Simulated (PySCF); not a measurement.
**Identify the compound**

Molecular formula: C7H10Si. Simulated spectra:

1H NMR (600 MHz, computed): δ 7.27 (m, 1H), 6.85 (d, 1H), 6.10 (m, 1H), 5.42 (m, 1H), 5.35 (m, 1H), 4.77 (m, 2H), 2.02 (s, 3H).

13C{1H} NMR (computed): δ 157.3 (CH), 154.7 (C), 151.2 (C), 147.7 (CH), 132.1 (CH), 124.9 (CH2), 22.6 (CH3).

Computed data (PySCF 2.14.0 with density-fitted response routines): GFN2-xTB structure, shielding tensors at PBE0/pcSseg-1 (GIAO). One averaged value for each set of equivalent atoms, relativity neglected, no solvent model, a single conformation.

Shifts are taken against calculated references (same method and geometry level): 1H (σ = 31.72 ppm), 13C (σ = 186.93 ppm) vs TMS.

Choose the structure that fits.
A. C#C[C@@H]1CC[Si@H]1C=C
B. C#C[C@@]1(C=C)[SiH2][C@@H]1C
C. Cc1ccccc1[SiH3]
D. C=C(C)C1=CC=C[SiH2]1
E. CC#CC1=C[SiH2][C@H]1C
F. C#CC(C)(C#C)[SiH2]C

Answers

D. 

- The formula gives 4 degrees of unsaturation (1 ring in the answer).
- 7 carbon signals for 7 carbons: no two carbons are equivalent.
- Carbon types of the structure: 2 × C, 3 × CH, 1 × CH2, 1 × CH3, leaving 2 H on heteroatoms.
- δC 157.3, 147.7, 132.1: alkene CH; as expected for a trigonal carbon in a double bond.
- δC 154.7, 151.2: fully substituted alkene carbon; an sp2 carbon of a C=C bond.
- δC 124.9: terminal =CH2 carbon; an sp2 carbon of a C=C bond.
- δC 22.6: allylic methyl carbon; aliphatic region, no heteroatom directly attached.
- δH 7.27, 6.85, 6.10: hydrogen on an alkene CH; olefinic region.

The others: C#C[C@@H]1CC[Si@H]1C=C would give 10 signals for carbon-bound and other non-exchanging H, not 7; C#C[C@@]1(C=C)[SiH2][C@@H]1C would give 8 signals for carbon-bound and other non-exchanging H, not 7; C#CC(C)(C#C)[SiH2]C would give 5 carbon signals, not 7; CC#CC1=C[SiH2][C@H]1C would give 6 signals for carbon-bound and other non-exchanging H, not 7; Cc1ccccc1[SiH3] would give 6 signals for carbon-bound and other non-exchanging H, not 7.

Shifts are as computed. Against solution values, carbons near 30 ppm lie about +3 ppm off and those near 130 ppm about +5 ppm. Of 1211 compounds with measured shifts, 218 miss one by over three times the rms of a fit or turn the order of signals round; such compounds aren't used in these exercises. No couplings were computed; multiplicities are counted from neighbouring protons, with m where these are inequivalent, close in shift, in a saturated or five-membered ring or joined by F or P, and br s for small geminal =CH2 splittings.

Run times: 6 timed runs behind this (PBE0/pcSseg-1 NMR shielding; inputs of 18 atoms) took 19 to 94 s of wall time each (median 54 s), on one thread of various AMD EPYC, Arm Neoverse and Intel Xeon processors. The hosts were shared with other jobs, which can slow a run.
